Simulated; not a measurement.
`FC[SiH2][ZnH]` + `FCO[SiH3]` → `FC[O][ZnH]` + `FC[SiH2][SiH3]`  (redistribution)

Calculated with an electronic-structure code (gas phase, PBE0-D4/def2-TZVP geometries, no zero-point term in ΔE). CCSD(T)/CBS adds triple-zeta CCSD(T) − MP2 to the extrapolated MP2 energy (def2 sets, frozen cores). Scalar relativity is left out up to krypton. One conformer a species, not always the lowest.

```csv
species,HF/def2-TZVPP energy (Eh)
`FC[SiH2][ZnH]`,-2206.99067
`FCO[SiH3]`,-504.15015
`FC[O][ZnH]`,-1991.81406
`FC[SiH2][SiH3]`,-719.30819
```

Question: Work out ΔE.

Answer: ΔE = (-1991.81406) + (-719.30819) − (-2206.99067) − (-504.15015) = 0.01857 Eh = +11.7 kcal/mol. CCSD(T)/CBS gives +7.9 kcal/mol.

Largest T1 diagnostic among the species: 0.016.

From PBE to PBE0 (25 % exact exchange), in def2-TZVPP and without D4, ΔE moves by +1.4 kcal/mol. In def2-TZVPP, CCSD(T) changes the Hartree–Fock value by −4.1 kcal/mol (the triples alone add −0.7 kcal/mol) and MP2 changes it by −3.2 kcal/mol.

Wall times of runs on species here (7 to 11 atoms): PBE0-D4/def2-TZVPP single point (4 runs), 1.9 to 3.3 s each; PBE0-D4/def2-TZVP vibrational analysis (2 runs), 88 s to 2 min each. They ran on 2 to 4 threads of Arm Neoverse V1 or Arm Neoverse V2. The hosts were shared with other jobs. The program was a development build.
